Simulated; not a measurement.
All-electron atom: Lu in [Xe] 4f14 5d1 6s2 (the NIST ground configuration). Calculated with a radial shooting solver on a logarithmic mesh with Libxc functionals: scalar-relativistic Kohn-Sham, r2SCAN, spin-polarised, spherical densities, finite nucleus; open shells are filled with parallel spins first (spin-orbit coupling, left out, can overturn this in heavy ions); meta-GGA in the generalised Kohn-Sham scheme; Fermi nuclear charge, rms radius 5.37 fm.

Normalised radial functions P(r) = r R(r), r in bohr:

r,6s up,5d down
0.004135,0.0407,0.0001
0.004853,0.0438,0.0002
0.005695,0.0465,0.0003
0.006683,0.0485,0.0005
0.007842,0.0496,0.0007
0.009203,0.0493,0.0011
0.0108,0.0472,0.0017
0.01267,0.0428,0.0026
0.01487,0.0357,0.0039
0.01745,0.0256,0.0058
0.02048,0.0122,0.0086
0.02404,-0.0042,0.0126
0.02821,-0.0227,0.0182
0.0331,-0.0421,0.0260
0.03884,-0.0599,0.0365
0.04558,-0.0730,0.0501
0.05349,-0.0779,0.0670
0.06277,-0.0711,0.0869
0.07367,-0.0504,0.1087
0.08645,-0.0162,0.1300
0.1014,0.0273,0.1470
0.12,0.0733,0.1547
0.1408,0.1046,0.1463
0.1653,0.1105,0.1172
0.1939,0.0826,0.0650
0.2276,0.0222,-0.0074
0.2671,-0.0564,-0.0907
0.3134,-0.1276,-0.1693
0.3678,-0.1627,-0.2238
0.4316,-0.1411,-0.2366
0.5065,-0.0616,-0.1980
0.5944,0.0548,-0.1095
0.6975,0.1720,0.0168
0.8186,0.2514,0.1624
0.9606,0.2645,0.3069
1.127,0.2010,0.4315
1.323,0.0711,0.5229
1.552,-0.0990,0.5748
1.822,-0.2761,0.5887
2.138,-0.4307,0.5735
2.509,-0.5405,0.5388
2.944,-0.5905,0.4897
3.483,-0.5741,0.4286
4.087,-0.5026,0.3654
4.796,-0.3958,0.2965
5.628,-0.2785,0.2246
6.605,-0.1734,0.1550
7.751,-0.0940,0.0961
9.096,-0.0440,0.0526
10.67,-0.0175,0.0254
12.53,-0.0058,0.0111
14.7,-0.0016,0.0047
17.25,-0.0003,0.0020

6s up: eigenvalue -4.965 eV, 5 radial nodes at r = 0.0231, 0.0920, 0.239, 0.553, 1.42 bohr, <r> = 3.63 bohr, 90 % of the charge inside 5.37 bohr. 5d down (empty): eigenvalue -1.191 eV, 2 radial nodes at r = 0.224, 0.684 bohr, <r> = 2.93 bohr, 90 % of the charge inside 5.04 bohr.

Run time: the calculation behind this took 0.44 s of wall time on one thread (processor not recorded).
